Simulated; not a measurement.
Relaxations of different proposals for one formula. Ga2H2Cl4, started as two GaHCl2 units with a Ga–Ga contact and each H bonded to one Ga. Multiplicity 1 throughout.

Start A:

```xyz
8

Ga     1.1173     0.0000     0.0000
Ga    -1.1158     0.0000     0.0000
H     -2.7038     0.0000     0.0000
Cl     1.1173     2.2331     0.0000
Cl     1.1173    -2.2331     0.0000
H      2.6993     0.0000     0.0000
Cl    -1.1158     2.2331     0.0000
Cl    -1.1158    -2.2331     0.0000
```
Charge 0, spin multiplicity 1.

A. flat 2D drawing taken as the geometry
B. torsions set: Cl4-Ga1-Ga2-Cl7 = 0 deg
C. reference geometry (rough xTB geometry)
D. torsions set: Cl4-Ga1-Ga2-Cl7 = 90 deg
E. torsions set: Cl4-Ga1-Ga2-Cl7 = 60 deg
F. torsions set: Cl4-Ga1-Ga2-Cl7 = 120 deg
G. torsions set: Cl4-Ga1-Ga2-Cl7 = 180 deg

### Question
From which guess or guesses does PBE0/def2-TZVP, restricted reach the lowest energy?

### Answer
D and G (final structure: the Cl-bridged dimer with terminal H; lost Ga–Ga; formed Ga–Cl, Ga–Cl (bonds: 6 Cl–Ga, 2 Ga–H); C2v).

|  | first stationary point | final structure | point group; torsions Cl4-Ga1-Ga2-Cl7 (°) | ΔE (kcal/mol) |
|---|---|---|---|---|
| A | first-order saddle (C2v; mode on H) | complex of Cl2GaH + ClGa + ClH (closest contact H···Cl 2.3 Å), Cl.[Cl][GaH][Cl].[Cl][Ga] | Cs | 43.6 |
| B | minimum | formed Ga–H, Ga–H (bonds: 4 Cl–Ga, 1 Ga–Ga, 4 Ga–H) | D2h | 17.4 |
| C | minimum | formed Ga–H, Ga–H (bonds: 4 Cl–Ga, 1 Ga–Ga, 4 Ga–H) | D2h | 17.4 |
| D | very flat minimum | lost Ga–Ga; formed Ga–Cl, Ga–Cl (bonds: 6 Cl–Ga, 2 Ga–H) | C2v | 0.0 |
| E | minimum | formed Ga–H, Ga–Cl (bonds: 5 Cl–Ga, 1 Ga–Ga, 3 Ga–H) | C1 | 8.1 |
| F | no bound minimum reached | separated Cl2GaH + Cl2GaH (closest contact H···Cl 11.9 Å), [Cl][GaH][Cl].[Cl][GaH][Cl] | C1 | 23.0 |
| G | very flat minimum | lost Ga–Ga; formed Ga–Cl, Ga–Cl (bonds: 6 Cl–Ga, 2 Ga–H) | C2v | 0.0 |

A symmetric start tends to keep its symmetry and may stop on a saddle point; such points were followed down their imaginary modes. ΔE is the electronic energy of the final structure above the lowest one found. Bonds are judged by distance (1.2 times the sum of covalent radii, 1.32 for bridging hydrogen, 1.5 where pieces are held stiffly; atoms across a flat four-ring of two O, N, S or halogen bridges, and doubly bridged s-block atoms, are not joined). These are local relaxations, not a global search.
A, F: Distances between the pieces and their soft modes are only loosely converged.
